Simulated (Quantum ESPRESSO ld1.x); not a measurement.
Problem. Species: Cm. Configuration: [Rn] 5f7 6d1 7s2. All-electron calculation, Dirac Kohn-Sham, PBE, spin-unpolarised, spherical densities, point nucleus; open shells are shared between the two j in proportion to 2j + 1; speed of light set to 116.481 atomic units (0.85 times the physical value, a model run). Program: ld1.x of Quantum ESPRESSO 7.5. Some entries of the table are withheld. Estimate them.

orbital  occ.  eigenvalue (hartree)  <1/r> (bohr^-1)  <r^2> (bohr^2)
1s1/2       2              -5181.27            167.6       0.0001863
2s1/2       2              -1028.52            44.58        0.002681
2p1/2       2              -989.426            44.09             (1)
2p3/2       4              -692.883            24.43             (2)
3s1/2       2              -262.670            15.18         0.01825
3p1/2       2              -246.080            14.94         0.01616
3p3/2       4              -176.480            9.793         0.02503
3d3/2       4              -153.959            9.672         0.01860
3d5/2       6              -142.755            8.951         0.02083
4s1/2       2              -69.1753            6.223         0.08579
4p1/2       2              -61.7970            6.056         0.08489
4p3/2       4              -43.1694            4.341          0.1240
4d3/2       4                   (3)            4.151          0.1222
4d5/2       6                   (4)            3.896          0.1337
4f5/2       6              -16.8484            3.633          0.1250
4f7/2       8              -16.1411            3.541          0.1305
5s1/2       2              -16.0487              (5)          0.3619
5p1/2       2                   (6)            2.561          0.3887
5p3/2       4                   (7)            1.941          0.5660
5d3/2       4              -4.63987            1.712          0.7019
5d5/2       6              -4.08158            1.614          0.7735
6s1/2       2              -2.51651            1.128           1.695
6p1/2       2              -1.61460              (8)           2.096
6p3/2       4              -0.83120              (9)           3.481
7s1/2       2              -0.20247           0.3708            (10)
5f5/2       3              -0.16594            1.062           2.063
5f7/2       4              -0.10264            1.012           2.368
6d3/2     0.4              -0.06907           0.4217           12.25
6d5/2     0.6              -0.04293           0.3683           16.70

Solution. 
(1) 2p1/2 <r^2> (bohr^2): 0.001746
(2) 2p3/2 <r^2> (bohr^2): 0.003384
(3) 4d3/2 eigenvalue (hartree): -32.8567
(4) 4d5/2 eigenvalue (hartree): -30.1159
(5) 5s1/2 <1/r> (bohr^-1): 2.700
(6) 5p1/2 eigenvalue (hartree): -13.0983
(7) 5p3/2 eigenvalue (hartree): -8.44971
(8) 6p1/2 <1/r> (bohr^-1): 1.001
(9) 6p3/2 <1/r> (bohr^-1): 0.7396
(10) 7s1/2 <r^2> (bohr^2): 13.39

Cost: the calculation behind this took 1.3 s of wall time on one thread (processor not recorded).
